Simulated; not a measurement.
Ts, configuration [Rn] 5f14 6d10 7s2 7p5 (a chosen configuration; the ground configuration is not known). Method: Dirac Kohn-Sham, revPBE, spin-unpolarised, spherical densities, point nucleus; open shells fill j = l - 1/2 first; computed with a radial shooting solver on a logarithmic mesh with Libxc functionals.

Spin-orbit splittings of the eigenvalues, e(l+1/2) - e(l-1/2), with zeta = 2 splitting/(2l+1) and mean radii in bohr:

[
 {"shell": "2p", "occ.": "6", "splitting (eV)": "14180", "zeta (eV)": "9455", "<r> j=l-1/2": "0.02787", "<r> j=l+1/2": "0.04239"},
 {"shell": "3p", "occ.": "6", "splitting (eV)": "3463", "zeta (eV)": "2309", "<r> j=l-1/2": "0.09003", "<r> j=l+1/2": "0.1159"},
 {"shell": "3d", "occ.": "10", "splitting (eV)": "547.1", "zeta (eV)": "218.8", "<r> j=l-1/2": "0.09854", "<r> j=l+1/2": "0.1053"},
 {"shell": "4p", "occ.": "6", "splitting (eV)": "1002", "zeta (eV)": "667.8", "<r> j=l-1/2": "0.2056", "<r> j=l+1/2": "0.2523"},
 {"shell": "4d", "occ.": "10", "splitting (eV)": "150.8", "zeta (eV)": "60.34", "<r> j=l-1/2": "0.2431", "<r> j=l+1/2": "0.2549"},
 {"shell": "4f", "occ.": "14", "splitting (eV)": "45.02", "zeta (eV)": "12.86", "<r> j=l-1/2": "0.2338", "<r> j=l+1/2": "0.2393"},
 {"shell": "5p", "occ.": "6", "splitting (eV)": "296.1", "zeta (eV)": "197.4", "<r> j=l-1/2": "0.4183", "<r> j=l+1/2": "0.5074"},
 {"shell": "5d", "occ.": "10", "splitting (eV)": "39.83", "zeta (eV)": "15.93", "<r> j=l-1/2": "0.5310", "<r> j=l+1/2": "0.5558"},
 {"shell": "5f", "occ.": "14", "splitting (eV)": "9.124", "zeta (eV)": "2.607", "<r> j=l-1/2": "0.6204", "<r> j=l+1/2": "0.6348"},
 {"shell": "6p", "occ.": "6", "splitting (eV)": "69.22", "zeta (eV)": "46.15", "<r> j=l-1/2": "0.8657", "<r> j=l+1/2": "1.082"},
 {"shell": "6d", "occ.": "10", "splitting (eV)": "6.199", "zeta (eV)": "2.480", "<r> j=l-1/2": "1.312", "<r> j=l+1/2": "1.399"},
 {"shell": "7p", "occ.": "5", "splitting (eV)": "7.695", "zeta (eV)": "5.130", "<r> j=l-1/2": "2.211", "<r> j=l+1/2": "3.193"}
]

Timing: the calculation behind this took 0.2 s of wall time on one thread (processor not recorded).
